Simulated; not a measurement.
All-electron atom: Cs3.75+ in [Kr] 4d10 5s2 5p(up 2.75, down 0.5) (fractional occupations, a model configuration).

All-electron calculation, scalar-relativistic Kohn-Sham, r2SCAN, spin-polarised, spherical densities, finite nucleus; meta-GGA in the generalised Kohn-Sham scheme; Fermi nuclear charge, rms radius 4.8041 fm. Program: a radial shooting solver on a logarithmic mesh with Libxc functionals.

Energy parts (hartree):
part                       energy
total                  -7784.2117
kinetic                 8201.6436
electron-nucleus      -18761.4811
Hartree                 2966.9976
exchange-correlation    -191.3718

Orbitals (lengths in bohr, moments of r in powers of bohr; r(90%) holds 90 % of the orbital's charge):
orbital  occ.  eigenvalue (hartree)  r(90%)      <r^4>
1s up       1             -1319.300  0.0470  2.250e-06
1s down     1             -1319.292  0.0470  2.249e-06
2s up       1             -208.8605   0.173  0.0003780
2s down     1             -208.8593   0.173  0.0003780
2p up       3             -187.3981   0.160  0.0002749
2p down     3             -187.3933   0.160  0.0002749
3s up       1             -44.85071   0.438    0.01573
3s down     1             -44.84707   0.438    0.01573
3p up       3             -37.90083   0.444    0.01652
3p down     3             -37.89577   0.444    0.01652
3d up       5             -27.71269   0.428    0.01418
3d down     5             -27.70728   0.428    0.01417
4s up       1              -9.74891   0.998     0.4329
4s down     1              -9.73720   0.999     0.4328
4p up       3              -7.51189    1.08     0.5808
4p down     3              -7.50123    1.08     0.5773
4d up       5              -4.24335    1.26      1.087
4d down     5              -4.22836    1.25      1.055
5s up       1              -2.38384    2.36      13.47
5s down     1              -2.27196    2.36      13.45
5p up    2.75              -1.81981    2.67      21.75
5p down   0.5              -1.70680    2.69      22.46

The highest occupied level is 5p down at -46.444 eV. Spin moment in Bohr magnetons: 2.25. The electron density at the nucleus is 3.064e+05 e/bohr^3 (large components only). The density falls to 0.001 e/bohr^3 at r = 3.45 bohr. Summed over all electrons, <r^2> = 33.43 bohr^2, which gives a Langevin (diamagnetic) susceptibility term of -26.5 x 10^-6 cm^3/mol. The spin density at the nucleus is -1.897 e/bohr^3 (1s -0.954, 2s 0.378, 3s 0.591, 4s 1.848, 5s -3.759).

Timing: the calculation behind this took 0.24 s on one thread (processor not recorded).
